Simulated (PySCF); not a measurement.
Species: (Me2Al-mu-SeH)2, C4H14Al2Se2.
Structure used (PBE0-D3(BJ)/def2-SVP), in Å, numbered top down from 1:
```
atom  x, y, z in Å
Al1    0.601    1.165    1.007
C2     0.403    1.324    2.948
C3     1.561    2.396   -0.175
Se4   -1.688    0.879   -0.021
Al5   -0.588   -1.152   -1.042
C6    -1.666   -2.732   -0.624
C7     0.030   -0.586   -2.811
Se8    1.461   -1.141    0.438
H9    -0.118    2.260    3.211
H10   -0.169    0.493    3.391
H11    1.388    1.348    3.444
H12    1.104    3.400   -0.144
H13    1.568    2.072   -1.228
H14    2.612    2.505    0.142
H15   -2.239    0.142    1.127
H16   -2.630   -2.701   -1.159
H17   -1.149   -3.655   -0.936
H18   -1.888   -2.826    0.451
H19    0.641   -1.375   -3.281
H20    0.643    0.330   -2.784
H21   -0.825   -0.391   -3.480
H22    0.784   -1.797    1.569
```

The calculation used PBE0-D3(BJ)/def2-SVP geometry optimisation, gas phase (PySCF).

(1) Which atoms are bound to Al1, and at what distances?

(2) List the angles at Al1.

(3) Describe the arrangement about Al1 in numbers.

(4) What are the other bond lengths?

(5) Give some angles away from the centre.

(6) What are the rotational constants (commonest isotopes, rigid rotor)?

## Answers

(1) 4 atoms: C2 1.958 Å, C3 1.958 Å, Se4 2.525 Å, Se8 2.526 Å. The nearest atom not counted as bound is H12, at 2.56 Å (others tie with it).

(2) 
```json
{"angle": "C2–Al1–C3", "degrees": "126.6", "distance of the outer atoms (Å)": "3.50"}
{"angle": "C2–Al1–Se8", "degrees": "109.4", "distance of the outer atoms (Å)": "3.67"}
{"angle": "C2–Al1–Se4", "degrees": "108.7", "distance of the outer atoms (Å)": "3.66"}
{"angle": "C3–Al1–Se8", "degrees": "105.7", "distance of the outer atoms (Å)": "3.59"}
{"angle": "C3–Al1–Se4", "degrees": "105.7", "distance of the outer atoms (Å)": "3.59"}
{"angle": "Se4–Al1–Se8", "degrees": "96.5", "distance of the outer atoms (Å)": "3.77"}
```

(3) Angles from 96.5° to 126.6°; τ4 = (360° − α − β)/141° = 0.88 with α and β the two widest (0 for a square, 1 for a tetrahedron).

(4) C2–H9 and 11 like bonds 1.103 Å; Se4–H15, Se8–H22 1.472 Å.

(5) Al1–Se4–Al5 82.0°, Se4–Al5–Se8 96.5°.

(6) A = 662.1, B = 639.5, C = 445.6 MHz: an asymmetric top.

Point group: near C2v, missed by 0.10 Å at most; the miss may be what the optimiser left on a soft mode (Cs holds within 0.08 Å). Charge 0, singlet. Not checked by PBE0-D3(BJ)/def2-SVP frequencies.

One conformer stands for the species.

Time and hardware: the PBE0-D3(BJ)/def2-SVP geometry optimisation behind this (22 atoms in its input) needed 3.5 min of wall time on 2 threads of AMD EPYC 9R45, with a peak memory of 1.5 GiB. The host was shared with other jobs, which can slow a run.
